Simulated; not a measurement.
All-electron atom: No95+ in [He] 2s2 2p3. Calculated with a radial shooting solver on a logarithmic mesh with Libxc functionals: scalar-relativistic Kohn-Sham, LB94 model potential, spin-polarised, spherical densities, finite nucleus; open shells are filled with parallel spins first (spin-orbit coupling, left out, can overturn this in heavy ions); Fermi nuclear charge, rms radius 5.9 fm (estimated from 0.836 A^(1/3) + 0.57 fm).

Unscreened Slater integrals over Kohn-Sham orbitals (eV). They are taken over the spin-up orbitals.

\begin{tabular}{lr}
integral & value \\ \hline
F0(2p,2p) & 545.94 \\
F2(2p,2p) & 255.85 \\
F0(2p,2s) & 527.62 \\
G1(2p,2s) & 309.66 \\
F0(2p,1s) & 750.36 \\
G1(2p,1s) & 140.13 \\
F0(2s,2s) & 518.99 \\
F0(2s,1s) & 749.17 \\
G0(2s,1s) & 85.400 \\
F0(1s,1s) & 2279.2 \\
\end{tabular}

Derived for the open shells (J is the average intra-shell exchange parameter used in DFT+U). 2p: J = F2/5 = 51.17 eV.

Run time: the calculation behind this took 0.08 s of wall time on one thread (processor not recorded).
